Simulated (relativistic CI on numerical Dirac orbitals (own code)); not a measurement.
## Ds II: what numerical and physical settings do to a radial Dirac CI calculation

Reference input:

```
atom Ds  Z=110  charge=1  electrons=109
nucleus A=282  rms_radius_fm=6.0522
hamiltonian dirac-coulomb  breit=on  qed=on  c_scale=1
orbitals kli  potential=per-configuration
slater_scale 1
correlation none
mixing on
grid step=0.0125 r_max=161.8
scf mixing=0.4 start=green max_iterations=150 tolerance=2e-08 node_fill=0.05
configurations
  [Rn] 5f14 6d7 7s2
  [Rn] 5f14 6d8 7s
  [Rn] 5f14 6d9
  [Rn] 5f14 6d7 7s 7p
  [Rn] 5f14 6d8 7p
end
```

Computed lowest total energy -44908.73453 Ha, first excitation 3733.6 cm⁻¹, 62 SCF steps. Runs with settings changed; * marks those that are bad on purpose:

```tsv
Changed	Outcome	Lowest level	ΔE (Ha)	First excitation (cm⁻¹)	SCF steps	Message
SCF tolerance 1e-05	converged	6d7.7s2 4F_9/2	-1.26e-07	3733.6	50	
QED terms off	converged	6d7.7s2 4F_9/2	-53.2	3827.9	62	
SCF tolerance 1e-10	converged	6d7.7s2 4F_9/2	-2.79e-09	3733.6	81	
node fill of the KLI weights 50 *	converged	6d7.7s2 4F_9/2	1.87	3899.7	68	
SCF tolerance 1e-14 *	not converged				73	SCF of 1s2 2s2 2p6 3s2 3p6 3d10 4s2 4p6 4d10 4f14 5s2 5p6 5d10 5f14 6s2 6p6 6d7 7s2 did not converge
```

With so few configurations and no correlation, terms lie too far apart (by 10 to 50 % near neutrality), their order can be wrong, and levels of other configurations are missing.
